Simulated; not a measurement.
The gradient vanishes at this geometry of [CH3]− (point group D3h).

```xyz
4

C      0.0000     0.0000     0.0000
H      1.0854     0.0000     0.0000
H     -0.5427     0.9400     0.0000
H     -0.5427    -0.9400     0.0000
```
Charge -1, spin multiplicity 1.

Minimum or saddle, according to PBE0-D3(BJ)/def2-TZVPD, restricted?

First-order saddle, 802i cm⁻¹. Harmonic wavenumbers (cm⁻¹): 802i, 1344, 1344, 3083, 3222, 3222. The lowest imaginary mode moves mainly H2, H3, H4. Stepping along it and relaxing lowers the energy by 6.28 kcal/mol: the bonds are kept, in a shape that is pyramidal, angles summing to 314° (that point against this one: sorted bond angles differing by up to 15°), and the point group is then C3v (minimum). The finite-difference Hessian keeps the D3 coordination weights fixed.
